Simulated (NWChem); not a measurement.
System: GaNH4Cl2; SMILES of its parts N.[GaH]([Cl])[Cl]

```xyz
8

Ga    -0.0903     0.5354     0.0136
H     -0.3617     2.0546     0.2250
Cl     0.7961    -0.6196     1.6467
Cl     0.5272    -0.1651    -1.9650
N     -1.9403    -0.4572     0.0265
H     -2.7657     0.1272     0.1615
H     -2.0273    -0.9474    -0.8662
H     -1.9050    -1.1536     0.7739
```
Atoms are numbered in this order, from 1.

Level: PBE0/def2-SVP (NWChem), optimised geometry, unscaled harmonic frequencies. 

Question: List the harmonic frequencies with IR intensities, and the thermochemistry.

Answer: 
```json
[
 {"frequency (cm⁻¹)": "114", "IR intensity (km/mol)": "0.0"},
 {"frequency (cm⁻¹)": "127", "IR intensity (km/mol)": "3.1"},
 {"frequency (cm⁻¹)": "127", "IR intensity (km/mol)": "8.3"},
 {"frequency (cm⁻¹)": "151", "IR intensity (km/mol)": "10.3"},
 {"frequency (cm⁻¹)": "366", "IR intensity (km/mol)": "30.3"},
 {"frequency (cm⁻¹)": "394", "IR intensity (km/mol)": "10.6"},
 {"frequency (cm⁻¹)": "408", "IR intensity (km/mol)": "77.9"},
 {"frequency (cm⁻¹)": "537", "IR intensity (km/mol)": "37.1"},
 {"frequency (cm⁻¹)": "590", "IR intensity (km/mol)": "11.2"},
 {"frequency (cm⁻¹)": "668", "IR intensity (km/mol)": "155.2"},
 {"frequency (cm⁻¹)": "678", "IR intensity (km/mol)": "101.9"},
 {"frequency (cm⁻¹)": "1194", "IR intensity (km/mol)": "216.8"},
 {"frequency (cm⁻¹)": "1605", "IR intensity (km/mol)": "25.6"},
 {"frequency (cm⁻¹)": "1624", "IR intensity (km/mol)": "20.8"},
 {"frequency (cm⁻¹)": "2026", "IR intensity (km/mol)": "156.1"},
 {"frequency (cm⁻¹)": "3481", "IR intensity (km/mol)": "21.9"},
 {"frequency (cm⁻¹)": "3611", "IR intensity (km/mol)": "69.2"},
 {"frequency (cm⁻¹)": "3629", "IR intensity (km/mol)": "61.5"}
]
```

```json
{
 "zero_point_energy": "30.5 kcal/mol",
 "thermal correction to the enthalpy at 298.15 K (with zero-point energy)": "35.6 kcal/mol",
 "heat capacity Cv": "22.4 cal/(mol K)",
 "entropy at 298.15 K and 1 atm (symmetry number 1)": "85.5 cal/(mol K)",
 "dipole_moment": "6.16 D"
}
```

Rigid rotor and harmonic oscillator.
